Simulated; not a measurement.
Reaction (ligand exchange at the Al–C bond): `NC#[C][AlH][NH2]` + CH₃OH → `C[O][AlH][NH2]` + `C#CN`

Isolated molecules relaxed with PBE0-D4/def2-TZVP; ΔE leaves out vibrations. CCSD(T)/CBS adds triple-zeta CCSD(T) − MP2 to the extrapolated MP2 energy (def2 sets, frozen cores). This one scheme is used for every species. DFT in def2-TZVPP. B3LYP here is the variant with VWN-RPA as its local correlation; programs differ in this. Each species was taken in one conformer, which may not be the lowest.

Task: Is it downhill or uphill in electronic energy at CCSD(T)/CBS, and by how much? (An estimate is asked.)

Result: The calculation gave: Downhill: ΔE = -55.2 kJ/mol.

Task: What do these levels give: PBE0-D4, B3LYP-D4, ωB97X-V, B2PLYP, PBE, CCSD(T)/def2-SVP? (Best estimate.)

Result: The calculation gave: PBE0-D4 -48.9, B3LYP-D4 -57.3, ωB97X-V -56.5, B2PLYP -57.4, PBE -46.9, CCSD(T)/def2-SVP -59.6 kJ/mol.

Largest T1 diagnostic among the species: 0.013.

From BLYP to BHLYP (50 % exact exchange), in def2-TZVPP and without D4, ΔE moves by −4.6 kJ/mol. In def2-TZVPP, CCSD(T) changes the Hartree–Fock value by +4.8 kJ/mol (the triples alone add +2.3 kJ/mol) and MP2 changes it by +3.5 kJ/mol.

Wall times of runs on species here (6 to 10 atoms): PBE0-D4/def2-TZVPP single point (4 runs), 0.6 to 5.5 s each; PBE0-D4/def2-TZVP vibrational analysis (3 runs), 15 s to 3.8 min each. They ran on 2 threads of Arm Neoverse V1 (where recorded). Some hosts were shared, so the times are rough. The program was a development build.
